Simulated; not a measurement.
Results of a calculation; reference values are marked as such.
All-electron atom: Ac3+ in [Hg] 6p5.5 7p0.5 (fractional occupations, a model configuration).

Code: a radial shooting solver on a logarithmic mesh with Libxc functionals. Model: Dirac Kohn-Sham, exchange-only PBE, spin-unpolarised, spherical densities, point nucleus; open shells fill j = l - 1/2 first.

Energy parts (eV):
| part | energy |
|---|---|
| total | -701482.75 |
| kinetic | 846313.29 |
| electron-nucleus | -1797119.98 |
| Hartree | 261417.13 |
| exchange | -12093.20 |

Orbitals (lengths in bohr, moments of r in powers of bohr; <r^-3> diverges for s and p1/2; r(max) is where P^2 peaks):
orbital,occ.,eigenvalue (eV),r(max),<1/r>,<r^-3>
1s1/2,2,-106916.0,0.008600,116.1,-
2s1/2,2,-19734.70,0.05100,29.12,-
2p1/2,2,-19005.30,0.03671,29.01,-
2p3/2,4,-15753.72,0.04527,21.93,31330
3s1/2,2,-4937.094,0.1438,10.62,-
3p1/2,2,-4606.966,0.1334,10.52,-
3p3/2,4,-3864.467,0.1504,8.649,7659
3d3/2,4,-3337.207,0.1160,8.552,1358
3d5/2,6,-3184.106,0.1206,8.163,1065
4s1/2,2,-1243.544,0.3208,4.541,-
4p1/2,2,-1096.590,0.3172,4.428,-
4p3/2,4,-906.3733,0.3507,3.784,1980
4d3/2,4,-670.9943,0.3393,3.600,326.3
4d5/2,6,-635.7531,0.3491,3.464,249.2
4f5/2,6,-327.2909,0.2999,3.180,59.82
4f7/2,8,-318.4151,0.3042,3.129,56.21
5s1/2,2,-284.5810,0.6748,1.983,-
5p1/2,2,-229.3344,0.6977,1.869,-
5p3/2,4,-186.6242,0.7699,1.634,442.3
5d3/2,4,-106.2938,0.8438,1.404,58.30
5d5/2,6,-100.1084,0.8684,1.354,43.93
6s1/2,2,-62.7992,1.459,0.8344,-
6p1/2,2,-47.1733,1.600,0.7394,-
6p3/2,3.5,-40.0097,1.784,0.6505,72.94
6d3/2,0,-21.8198,2.340,0.4697,6.352
6d5/2,0,-21.1491,2.417,0.4550,4.790
7s1/2,0,-21.0203,3.279,0.3650,-
7p1/2,0.5,-16.9324,3.745,0.3186,-
7p3/2,0,-15.4624,4.108,0.2922,15.68

The highest occupied level is 7p1/2 at -16.932 eV. The configuration is held as typed, so some empty levels lie below it. The density falls to 0.001 e/bohr^3 at r = 4.16 bohr.

The calculation behind this needed 0.28 s of wall time on one thread (processor not recorded).
